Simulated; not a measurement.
Results of a calculation; reference values are marked as such.
Q: The einsteinium ion Es3+, 96 electrons, occupied as [Rn] 5f10. Level of theory: Dirac Kohn-Sham, BLYP, spin-unpolarised, spherical densities, point nucleus; open shells fill j = l - 1/2 first (a radial shooting solver on a logarithmic mesh with Libxc functionals). Some entries of the table are withheld. Estimate them.

orbital  occ.  eigenvalue (eV)  <1/r> (bohr^-1)  r(max) (bohr)
1s1/2       2        -139012.4              (1)       0.007033
2s1/2       2        -26734.98            36.48        0.04315
2p1/2       2        -25825.14            36.29        0.03011
2p3/2       4        -20266.19            24.82        0.04002
3s1/2       2        -6923.091            13.12         0.1224
3p1/2       2        -6512.372            12.99         0.1128
3p3/2       4        -5206.746            9.940         0.1323
3d3/2       4        -4581.487            9.845         0.1011
3d5/2       6        -4329.171            9.284         0.1062
4s1/2       2        -1857.520            5.622         0.2716
4p1/2       2        -1669.128            5.498         0.2670
4p3/2       4        -1316.296            4.455         0.3039
4d3/2       4        -1024.541            4.282         0.2906
4d5/2       6        -961.6852            4.084         0.3008
4f5/2       6        -577.2165            3.843         0.2515
4f7/2       8        -559.8722            3.769         0.2559
5s1/2       2              (2)            2.545            (3)
5p1/2       2        -370.4092            2.429         0.5657
5p3/2       4        -279.7121            2.030         0.6395
5d3/2       4        -168.5152            1.812         0.6781
5d5/2       6        -155.0690            1.732         0.7013
6s1/2       2         -86.3563            1.067            (4)
6p1/2       2         -63.2752              (5)          1.254
6p3/2       4         -48.5445              (6)          1.461
5f5/2       6         -34.2138            1.228         0.8353
5f7/2       4         -32.3151            1.192         0.8525
7s1/2       0         -24.5071           0.4254          2.746
6d3/2       0         -24.0994              (7)          1.930
6d5/2       0         -23.0334              (8)          2.022
7p1/2       0         -19.2415           0.3701          3.157
7p3/2       0         -16.7841           0.3299          3.581

A: 
(1) 1s1/2 <1/r> (bohr^-1): 142.0
(2) 5s1/2 eigenvalue (eV): -447.3530
(3) 5s1/2 r(max) (bohr): 0.5536
(4) 6s1/2 r(max) (bohr): 1.159
(5) 6p1/2 <1/r> (bohr^-1): 0.9501
(6) 6p3/2 <1/r> (bohr^-1): 0.7823
(7) 6d3/2 <1/r> (bohr^-1): 0.5467
(8) 6d5/2 <1/r> (bohr^-1): 0.5210

Cost: the calculation behind this took 0.33 s (wall time) on one thread (processor not recorded).
